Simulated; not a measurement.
Reactions of CH5NSeSi, SMILES `N=C([SiH3])[SeH]`.

Computed with an electronic-structure code on PBE0-D4/def2-TZVP structures; ΔE is electronic, products minus reactants. CCSD(T)/CBS adds triple-zeta CCSD(T) − MP2 to the extrapolated MP2 energy (def2 sets, frozen cores). This one scheme is used for every species, atoms too. DFT in def2-TZVPP. Open shells (•) are unrestricted, without spin–orbit coupling. Spin–orbit coupling would lower the free atoms: a little for C, Si; clearly for Se. For Se outer-core shells are correlated without core-valence functions, so the limit isn't a true one: a few kJ/mol of doubt a bond, and 10 to 20 or more in all where bonds break to atoms. Scalar relativity is left out up to krypton. Each species was taken in one conformer, which may not be the lowest.

```
                                                             reaction  CCSD(T)/CBS(def2) (kJ/mol)
                      `N=C([SiH3])[SeH]` + NH₃ → `N=C(N)[SeH]` + SiH₄                           5
 `N=C([SiH3])[SeH]` + `O[SiH](O)F` → `O[Si](O)(F)[SeH]` + `N=C[SiH3]`                         -71
               `N=C([SiH3])[SeH]` + H₂Se → `[SeH][SeH]` + `N=C[SiH3]`                         -13
                      `N=C([SiH3])[SeH]` → C• + 5 H• + N• + Se• + Si•                        2905
`N=C([SiH3])[SeH]` + `OB(O)[SiH3]` → `OB([SiH3])O[SiH3]` + `N=C[SeH]`                        -102
                    `N=C([SiH3])[SeH]` + HCl → `N=C([SiH3])Cl` + H₂Se                           ?
                           `N=C([SiH3])[SeH]` → `N=C[SeH]` + `[SiH2]`                           ?
                `N=C([SiH3])[SeH]` + `OBF` → `FBO[SiH3]` + `N=C[SeH]`                         -87
```

Question: Fill in the missing values. (Estimate.)

Answer: the program gave: `N=C([SiH3])[SeH]` + HCl → `N=C([SiH3])Cl` + H₂Se: +5.1 kJ/mol; `N=C([SiH3])[SeH]` → `N=C[SeH]` + `[SiH2]`: +233.7 kJ/mol.

Largest T1 diagnostic: 0.014, for `[SiH2]`.

Wall-clock times of runs on species here (2 to 12 atoms): PBE0-D4/def2-TZVPP single point (17 runs), 0.2 to 8.6 s each on 2 to 4 threads; CCSD(T)/def2-TZVPP single point (17 runs), 0.25 s to 3.5 min each on 2 to 4 threads, plus one NVIDIA H100 GPU for 2 of the runs; PBE0-D4/def2-TZVP relaxation (17 runs), 0.65 to 92 s each on 2 to 4 threads; PBE0-D4/def2-TZVP vibrational analysis (15 runs), 0.9 s to 4.1 min each on 2 to 4 threads. They ran on various AMD EPYC, Arm Neoverse and Intel Xeon processors (where recorded). Some hosts and some GPUs were shared, and the program was a development build.
